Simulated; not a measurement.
cis-V(THF)2Br4 (C₈H₁₆Br₄O₂V). Total charge 0; doublet. Geometry PBE-D4/def2-SVP; atoms count from 1.

```csv
atom,x (Å),y (Å),z (Å)
Br1,2.310,-3.353,0.597
Br2,2.215,-2.173,-2.717
Br3,3.060,0.005,-0.030
Br4,-0.801,-2.767,-1.043
C5,-1.108,0.433,-1.441
C6,-1.224,1.849,-1.986
C7,-0.137,1.849,-3.069
C8,0.989,1.064,-2.404
C9,0.403,0.431,1.776
C10,-0.634,0.445,2.890
C11,-0.556,-1.002,3.397
C12,-0.409,-1.795,2.103
O13,0.318,0.144,-1.484
O14,0.286,-0.894,1.183
V15,1.289,-1.577,-0.611
H16,-1.451,0.296,-0.398
H17,-1.633,-0.314,-2.075
H18,-2.238,2.065,-2.375
H19,-0.992,2.596,-1.197
H20,-0.498,1.319,-3.975
H21,0.187,2.863,-3.373
H22,1.603,0.454,-3.096
H23,1.668,1.696,-1.794
H24,0.249,1.178,0.974
H25,1.441,0.549,2.158
H26,-0.403,1.201,3.665
H27,-1.645,0.665,2.484
H28,0.339,-1.136,4.039
H29,-1.445,-1.316,3.979
H30,0.199,-2.717,2.190
H31,-1.380,-2.056,1.632
```

Single mean-field runs in def2-TZVP are fitted with def2-universal-jkfit. Another isomer (doublet) lies 0.05 eV lower at PBE0-D4/def2-TZVP; other spin states weren't run for this one.

Question: Estimate the Mulliken populations of the heavy atoms from the PBE0/def2-TZVP orbitals of the program.

Answer: 
| atom | charge (e) | spin (α − β) | d electrons |
| --- | --- | --- | --- |
| Br1 | -0.24 | -0.05 | – |
| Br2 | -0.23 | -0.05 | – |
| Br3 | -0.29 | -0.06 | – |
| Br4 | -0.29 | -0.06 | – |
| C5 | -0.13 | 0.00 | – |
| C6 | -0.17 | 0.00 | – |
| C7 | -0.19 | 0.00 | – |
| C8 | -0.09 | 0.00 | – |
| C9 | -0.13 | 0.00 | – |
| C10 | -0.17 | 0.00 | – |
| C11 | -0.18 | 0.00 | – |
| C12 | -0.09 | 0.00 | – |
| O13 | -0.22 | -0.02 | – |
| O14 | -0.22 | -0.02 | – |
| V15 | 0.48 | 1.25 | 3.32 |
Mulliken values depend strongly on the basis.

Question: Where does the spin sit?

Answer: Summed by element: Br -0.22, C 0.00, O -0.03, V 1.25, H 0.00, of 1 unpaired in all. Largest on single atoms: V15 1.25, Br3 -0.06, Br4 -0.06.

Question: And the Mayer bond orders between heavy atoms (over 0.3)?

Answer: Br1–V15 1.15 (2.38 Å); Br2–V15 1.16 (2.38 Å); Br3–V15 1.04 (2.44 Å); Br4–V15 1.04 (2.44 Å); O13–V15 0.38 (2.16 Å); O14–V15 0.38 (2.17 Å); C5–C6 1.02 (1.52 Å); C5–O13 0.86 (1.46 Å); C6–C7 1.00 (1.53 Å); C7–C8 1.02 (1.53 Å); C8–O13 0.85 (1.46 Å); C9–C10 1.02 (1.52 Å); C9–O14 0.86 (1.46 Å); C10–C11 1.00 (1.53 Å); C11–C12 1.02 (1.52 Å); C12–O14 0.85 (1.46 Å).
